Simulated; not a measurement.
The structure below was handed to an optimiser as a first guess. F5OSi2 (intended: SMILES F[Si](F)O[Si](F)(F)F), positions of Si2 and F7 exchanged.

```xyz
8

F      2.2421    -1.0947     0.6078
Si    -1.8358    -1.2846     0.6808
F      2.3014     1.1692    -0.3870
O      0.1277    -0.2614    -0.6596
Si    -1.2378     0.0482     0.0975
F     -1.0854     1.0694     1.2828
F      1.7365    -0.2934    -0.6758
F     -2.2486     0.6473    -0.9464
```
Charge 0, spin multiplicity 2.

The numbers are results of PBE0/def2-TZVP, unrestricted as run, not measurements.

The run did not converge; its last values are not results. Cause: geometry relaxation did not converge after 150 steps: max|allowed force component| = 2.61e-2 eV/Å (threshold 4.0e-3). Raise `relax.max_steps` over both its present limit and 150, loosen `relax.f_tol`, or start from a geometry closer to equilibrium. Where ….

It made 150 energy evaluations.

Keys are those of the program.
